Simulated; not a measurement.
Correlation energies from several functionals, in hartree. Species: Sr+ [Kr] 5s1; Rf2+ [Rn] 5f14 7s2. All-electron calculation, non-relativistic Kohn-Sham, exchange-only LDA, spin-polarised, spherical densities, point nucleus. Program: a radial shooting solver on a logarithmic mesh with Libxc functionals. Every spin shell is full or empty, so the densities are truly spherical. Functionals are evaluated on that one density, not self-consistently.

functional      Sr+     Rf2+
PW92        -3.4008  -11.117
Wigner      -1.9384  -5.5501
Chachiyo    -3.3532  -11.008
PBE         -1.8228  -6.6899
PBEsol      -2.0835  -7.4462
LYP         -1.8079  -5.7070
P86         -2.0777  -7.4905
PW91        -1.9792  -7.1568
AM05        -3.1455  -10.535
TPSS        -1.8243  -6.6873

Run times: of two timed runs behind this, the shorter took 0.27 s of wall time and the longer 0.5 s, on one thread (processor not recorded).
